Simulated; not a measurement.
Ar V, configuration [Ne] 3s2 3p2 (the NIST ground configuration). Method: non-relativistic Kohn-Sham, RPBE, spin-polarised, spherical densities, point nucleus; open shells are filled with parallel spins first; computed with a radial shooting solver on a logarithmic mesh with Libxc functionals.

Radial electron density D(r) = 4 pi r^2 rho(r):

```
   r/bohr * D(r) (the largest magnitude, 20.9, reaches the edge; | marks zero)
 0.003154 |*
 0.003528 |*
 0.003977 | *
 0.004485 | *
 0.005016 |  *
 0.005656 |  *
 0.006377 |   *
 0.007132 |    *
 0.008042 |     *
 0.009067 |       *
  0.01014 |        *
  0.01143 |          *
  0.01279 |            *
  0.01442 |               *
  0.01626 |                  *
  0.01819 |                     *
   0.0205 |                         *
  0.02312 |                             *
  0.02586 |                                 *
  0.02916 |                                     *
  0.03287 |                                         *
  0.03677 |                                             *
  0.04146 |                                                 *
  0.04674 |                                                    *
  0.05228 |                                                     *
  0.05895 |                                                      *
  0.06646 |                                                     *
  0.07434 |                                                   *
  0.08382 |                                                 *
   0.0945 |                                             *
   0.1057 |                                          *
   0.1192 |                                       *
   0.1333 |                                     *
   0.1503 |                                     *
   0.1695 |                                       *
   0.1895 |                                          *
   0.2137 |                                              *
    0.241 |                                                   *
   0.2695 |                                                     *
   0.3039 |                                                      *
   0.3426 |                                                    *
   0.3832 |                                               *
   0.4321 |                                       *
   0.4872 |                              *
   0.5449 |                      *
   0.6144 |                *
   0.6927 |           *
   0.7748 |         *
   0.8736 |         *
    0.985 |         *
    1.102 |         *
    1.242 |         *
    1.389 |        *
    1.567 |     *
    1.766 |   *
    1.976 |  *
    2.228 |*
    2.511 |*
    2.809 *
    3.167 *
    3.571 *
    3.994 *
    4.504 *
```

D(r) has 3 maxima, at r = 0.0589, 0.294, 1.08 bohr, and minima at 0.142, 0.853 bohr, inside which lie 2.17, 10.43 electrons.

Time and hardware: the run behind this took 0.09 s on one thread (processor not recorded).
